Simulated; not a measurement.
Reactions of `[SiH3][GeH2][SiH2]Cl`.

Calculated with an electronic-structure code (gas phase, PBE0-D4/def2-TZVP geometries, no zero-point term in ΔE). CBS: MP2 limit from def2 TZ/QZ plus the TZ coupled-cluster correction, frozen cores. This one scheme is used for every species, atoms too. DFT in def2-TZVPP. Open shells (•) are unrestricted, without spin–orbit coupling. Spin–orbit coupling would lower the free atoms: a little for Cl. For Ge, Sc outer-core shells are correlated without core-valence functions, so the limit isn't a true one: a few kJ/mol of doubt a bond, and 10 to 20 or more in all where bonds break to atoms. Scalar relativity is left out up to krypton. Each species was taken in one conformer, which may not be the lowest.

```tsv
reaction	CCSD(T)/CBS(def2) (kcal/mol)
`[SiH3][GeH2][SiH2]Cl` + `C#CO` → `C#C[O][GeH2][SiH3]` + `[SiH3]Cl`	-3.7
`[SiH3][GeH2][SiH2]Cl` → `[SiH3][GeH2][Cl]` + `[SiH2]`	67.4
`[SiH3][GeH2][SiH2]Cl` → Cl• + `[SiH2][GeH2][SiH3]`•	109.6
`[SiH3][GeH2][SiH2]Cl` + `N=C(O)F` → `N=C(F)O[SiH3]` + `Cl[SiH2][GeH3]`	-9.5
`[SiH3][GeH2][SiH2]Cl` + `ClBCl` → `[SiH3][GeH2][B](Cl)Cl` + `[SiH3]Cl`	5.0
`[SiH3][GeH2][SiH2]Cl` + `S[Si](Cl)(Cl)Cl` → `Cl[SiH2]S[Si](Cl)(Cl)Cl` + `[SiH3][GeH3]`	?
`[SiH3][GeH2][SiH2]Cl` + `[OH][Sc]([F])[Cl]` → `[F][Sc]([Cl])[O][SiH3]` + `Cl[SiH2][GeH3]`	?
`[SiH3][GeH2][SiH2]Cl` + H₂ → `[SiH3][GeH2][SiH3]` + HCl	17.3
`[SiH3][GeH2][SiH2]Cl` + H₂ → `Cl[SiH2][GeH3]` + SiH₄	1.3
`[SiH3][GeH2][SiH2]Cl` + CH₃SH → `CS[SiH3]` + `Cl[SiH2][GeH3]`	?
```

(1) Fill in the missing values. (An estimate is asked.)

Largest T1 diagnostic: 0.016, for `[OH][Sc]([F])[Cl]`.

Answers

(1) The calculation gave: `[SiH3][GeH2][SiH2]Cl` + `S[Si](Cl)(Cl)Cl` → `Cl[SiH2]S[Si](Cl)(Cl)Cl` + `[SiH3][GeH3]`: -10.7 kcal/mol; `[SiH3][GeH2][SiH2]Cl` + `[OH][Sc]([F])[Cl]` → `[F][Sc]([Cl])[O][SiH3]` + `Cl[SiH2][GeH3]`: -20.4 kcal/mol; `[SiH3][GeH2][SiH2]Cl` + CH₃SH → `CS[SiH3]` + `Cl[SiH2][GeH3]`: -7.2 kcal/mol.

Wall-clock times of runs on species here (2 to 11 atoms): PBE0-D4/def2-TZVPP single point (23 runs), 0.05 to 7.5 s each on 2 to 4 threads, plus one NVIDIA H100 GPU for 2 of the runs; PBE0-D4/def2-TZVP vibrational analysis (21 runs), 0.15 s to 4 min each on 2 to 4 threads, plus one NVIDIA H100 GPU for one of the runs. They ran on various AMD EPYC, Arm Neoverse and Intel Xeon processors (where recorded). Some hosts and some GPUs were shared, and the program was a development build.
